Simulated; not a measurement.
Reaction (redistribution): `C[Si](C)(C)O` + `[SiH3]N([SiH2]Cl)[SiH2]Cl` → `C[Si](C)(O)[SiH3]` + `CN([SiH2]Cl)[SiH2]Cl`

Gas-phase electronic energies from the program, PBE0-D4/def2-TZVP geometries. CBS: MP2 limit from def2 TZ/QZ plus the TZ coupled-cluster correction, frozen cores. Functionals use def2-TZVPP. One conformer a species, not always the lowest.

CCSD(T)/CBS gives +33.6 kcal/mol.

(1) Another level gave +35.6 kcal/mol. Which?
A. MP2/def2-TZVPP
B. r2SCAN-D4/def2-TZVPP
C. PBE-D4/def2-TZVPP
D. ωB97M-V/def2-TZVPP

Largest T1 diagnostic among the species: 0.011.

Results:

(1) A. MP2/def2-TZVPP 35.6, r2SCAN-D4 32.0, PBE-D4 27.2, ωB97M-V 34.4 kcal/mol.

The D4 term adds +1.6 kcal/mol with B3LYP and +0.7 kcal/mol with PBE0; it sums over pairs of atoms, weighted by their polarisabilities, and B3LYP, whose exchange is more repulsive, gets the larger term. From PBE to PBE0 (25 % exact exchange), in def2-TZVPP and without D4, ΔE moves by +2.7 kcal/mol.

B3LYP here is the variant with VWN-RPA as its local correlation; programs differ in this.

CCSD(T)/CBS has its own doubt, a few kJ/mol and more with outer-core shells, so smaller differences from it don't rank the levels.

Wall times of runs on species here (13 to 15 atoms): PBE0-D4/def2-TZVPP single point (4 runs), 3 to 9 s each on 2 threads, plus one NVIDIA H100 GPU for 3 of the runs; PBE0-D4/def2-TZVP vibrational analysis, 2 min on one NVIDIA H100 GPU, with 2 threads. The processor was AMD EPYC 7R13 (where recorded). Some hosts and some GPUs were shared with other jobs. The program was a development build.
